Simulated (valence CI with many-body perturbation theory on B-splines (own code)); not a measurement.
**E1 transitions of At⁷¹⁺**

Level of theory: valence CI with perturbative core correlation (CI+MBPT): four valence electrons over a frozen Dirac-Fock core [Ne], radial functions for each j: 11 s, 11 p, 10 d, 8 f, 5 g, 2 h, with the one-electron correlation potential Σ1, the two-electron term Σ2, the three-electron term Σ3, Breit, model QED; selected CI, second order for the rest, scaled by the run's own slope (own B-spline code, finite nucleus).

No measured spectrum was set against this ion. As an estimate, large intervals hold to a few tenths of a per cent, small ones and those within an open d or f shell to about a per cent. Among the levels kept, up to 580 cm⁻¹ of a level comes from second order outside the variational space, and about a tenth of that is noise between levels of different J, which matters for small intervals.

Lines 1 to 50 of 549 in falling wavelength, among levels below 215.88 Ry, chosen from the strongest by gf and those to the six lowest levels. Wavelengths and rates use the calculated energies. Electric multipoles are in the length gauge with retardation, E1 and E2 with the static RPA response of the core. Weak lines are less certain than strong ones. Lines between different terms over intervals too small for the method are left out, as are lines whose strength nearly cancels. Where a level lies close to another of its J and parity, the split of strength between their lines is uncertain. The highest levels of a list are the least certain.

Levels are named by their leading jj configuration (3d3/2^4 stands for four electrons in 3d with j = 3/2), which in mixed levels can hold well under half, so a name can repeat and another be missing. Letters in brackets count levels of one name in rising energy.

```tsv
λ vac (Å)	Upper	Lower	A (s⁻¹)	log gf	Branch %
71.37	(3s 3p1/2 3d3/2 3d5/2) J=5	(3s^2 3d3/2 3d5/2) J=4	1.92e+10	-0.79	3.4
70.68	(3p1/2 3p3/2^2 3d3/2) J=4	(3s 3p3/2^2 3d3/2) J=3 [b]	1.10e+10	-1.13	0.1
69.84	(3s 3p1/2 3p3/2 3d3/2) J=4	(3s^2 3p3/2 3d3/2) J=3	1.50e+10	-1.00	26.4
62.55	(3p1/2^2 3d3/2 3d5/2) J=4	(3s 3p1/2 3d3/2 3d5/2) J=3 [d]	2.72e+10	-0.84	3.8
62.22	(3s 3p1/2 3d3/2 3d5/2) J=3 [c]	(3s^2 3d3/2 3d5/2) J=2	1.74e+10	-1.15	0.2
61.88	(3s 3p1/2 3d5/2^2) J=5	(3s^2 3d5/2^2) J=4	4.13e+10	-0.58	4.4
61.34	(3s 3p1/2 3p3/2 3d5/2) J=5	(3s^2 3p3/2 3d5/2) J=4	3.12e+10	-0.71	99.7
61.23	(3s 3p1/2^2 3p3/2) J=2	(3s^2 3p1/2 3p3/2) J=2	1.90e+10	-1.27	44.4
60.83	(3s 3p1/2 3p3/2^2) J=3	(3s^2 3p3/2^2) J=2	2.23e+10	-1.06	1.8
60.67	(3s 3p1/2 3d5/2^2) J=3 [a]	(3s^2 3d5/2^2) J=2	3.67e+10	-0.85	3.1
59.77	(3s 3p1/2 3p3/2 3d5/2) J=4 [c]	(3s^2 3p3/2 3d5/2) J=3	2.05e+10	-1.00	0.5
59.57	(3s 3p1/2 3d3/2 3d5/2) J=4 [c]	(3s^2 3d3/2 3d5/2) J=4	2.00e+10	-1.02	0.2
59.03	(3p1/2^2 3p3/2 3d5/2) J=4	(3s 3p1/2 3p3/2 3d5/2) J=3 [c]	2.34e+10	-0.96	1.0
58.83	(3s 3p1/2^2 3d5/2) J=3	(3s^2 3p1/2 3d5/2) J=3	2.59e+10	-1.03	5.0
58.74	(3s 3p1/2 3p3/2 3d5/2) J=3 [b]	(3s^2 3p3/2 3d5/2) J=2	2.73e+10	-1.00	1.9
58.53	(3p1/2^2 3d3/2 3d5/2) J=4	(3s 3p1/2 3d3/2 3d5/2) J=4 [c]	2.13e+10	-1.01	3.0
58.32	(3s 3p1/2 3p3/2 3d3/2) J=3 [c]	(3s^2 3p3/2 3d3/2) J=3	3.09e+10	-0.96	0.4
58.22	(3s 3p1/2^2 3d5/2) J=3	(3s^2 3p1/2 3d5/2) J=2	4.18e+10	-0.83	8.1
58.15	(3s 3p1/2^2 3p3/2) J=2	(3s^2 3p1/2 3p3/2) J=1	2.37e+10	-1.22	55.6
57.40	(3s 3p1/2 3d5/2^2) J=2 [b]	(3s^2 3d5/2^2) J=2	4.05e+10	-1.00	2.5
57.26	(3p1/2^2 3p3/2 3d3/2) J=3	(3s 3p1/2 3p3/2 3d3/2) J=3 [c]	3.20e+10	-0.96	1.2
56.72	(3s 3p1/2^2 3d3/2) J=1	(3s^2 3p1/2 3d3/2) J=2	5.25e+10	-1.12	62.5
56.63	(3p1/2^2 3p3/2 3d5/2) J=3	(3s 3p1/2 3p3/2 3d5/2) J=2 [c]	3.28e+10	-0.96	1.2
56.60	(3s 3p1/2 3d5/2^2) J=4 [b]	(3s^2 3d5/2^2) J=4	3.29e+10	-0.85	2.8
56.53	(3p1/2^2 3p3/2 3d5/2) J=3	(3s 3p1/2 3p3/2 3d5/2) J=3 [d]	2.35e+10	-1.10	0.9
56.35	(3s 3p1/2 3p3/2 3d5/2) J=2 [b]	(3s^2 3p3/2 3d5/2) J=2	2.69e+10	-1.19	1.1
55.90	(3s 3p1/2 3d3/2 3d5/2) J=3 [d]	(3s^2 3d3/2 3d5/2) J=4	3.49e+10	-0.94	0.4
55.82	(3p1/2^2 3d5/2^2) J=4	(3s 3p1/2 3d5/2^2) J=3 [b]	6.66e+10	-0.55	6.1
55.60	(3s 3p1/2 3d5/2^2) J=3 [b]	(3s^2 3d5/2^2) J=4	4.21e+10	-0.86	2.3
55.53	(3p1/2 3p3/2^2 3d3/2) J=4	(3s 3p3/2^2 3d3/2) J=4	2.69e+10	-0.95	0.3
55.32	(3p1/2 3p3/2^2 3d3/2) J=3 [a]	(3s 3p3/2^2 3d3/2) J=2 [a]	2.10e+10	-1.17	0.2
55.07	(3p1/2^2 3p3/2 3d5/2) J=2	(3s 3p1/2 3p3/2 3d5/2) J=2 [b]	2.97e+10	-1.17	1.5
54.85	(3p1/2^2 3d5/2^2) J=4	(3s 3p1/2 3d5/2^2) J=4 [b]	5.52e+10	-0.65	5.0
54.78	(3s 3p1/2 3p3/2 3d5/2) J=3 [d]	(3s^2 3p3/2 3d5/2) J=3	3.39e+10	-0.97	0.6
54.58	(3p1/2 3p3/2^2 3d3/2) J=3 [a]	(3s 3p3/2^2 3d3/2) J=3 [a]	3.05e+10	-1.02	0.3
54.54	(3p1/2^2 3d5/2^2) J=2	(3s 3p1/2 3d5/2^2) J=1 [a]	4.69e+10	-0.98	3.9
54.48	(3s 3p1/2^2 3d5/2) J=2	(3s^2 3p1/2 3d5/2) J=3	5.81e+10	-0.89	10.4
54.46	(3s 3p1/2^2 3d3/2) J=2	(3s^2 3p1/2 3d3/2) J=2	4.14e+10	-1.04	50.9
54.16	(3p1/2^2 3d3/2 3d5/2) J=3	(3s 3p1/2 3d3/2 3d5/2) J=3 [b]	5.77e+10	-0.75	8.9
54.12	(3p1/2^2 3d5/2^2) J=2	(3s 3p1/2 3d5/2^2) J=2 [b]	7.59e+10	-0.78	6.4
53.47	(3p1/2^2 3d3/2^2) J=2	(3s 3p1/2 3d3/2^2) J=3	5.17e+10	-0.96	20.0
53.34	(3s 3p1/2 3p3/2^2) J=2 [b]	(3s^2 3p3/2^2) J=2	3.82e+10	-1.09	0.9
53.22	(3s 3p1/2^2 3p3/2) J=1	(3s^2 3p1/2 3p3/2) J=2	6.22e+10	-1.10	2.9
53.03	(3p1/2^2 3d3/2 3d5/2) J=2	(3s 3p1/2 3d3/2 3d5/2) J=2 [b]	3.68e+10	-1.11	1.6
52.84	(3p1/2^2 3p3/2 3d5/2) J=1	(3s 3p1/2 3p3/2 3d5/2) J=1 [c]	6.75e+10	-1.07	2.7
52.76	(3p1/2^2 3d5/2^2) J=0	(3s 3p1/2 3d5/2^2) J=1 [b]	2.53e+11	-0.98	17.8
52.53	(3p1/2 3p3/2^3) J=1	(3s 3p3/2^3) J=2	7.31e+10	-1.04	0.6
52.26	(3s 3p1/2^2 3d3/2) J=1	(3s 3p1/2^2 3p3/2) J=1	2.21e+10	-1.57	26.2
52.05	(3p1/2^2 3p3/2 3d5/2) J=3	(3s 3p1/2 3p3/2 3d5/2) J=4 [c]	4.05e+10	-0.94	1.5
51.99	(3s 3p1/2 3d3/2^2) J=2 [a]	(3s 3p1/2 3p3/2 3d3/2) J=2 [b]	3.23e+10	-1.18	0.9
```

Time and hardware: the run behind this took 2.3 min (wall time) on one thread of Intel Xeon Platinum 8259CL (Skylake/Cascade Lake). The host was shared with other jobs.
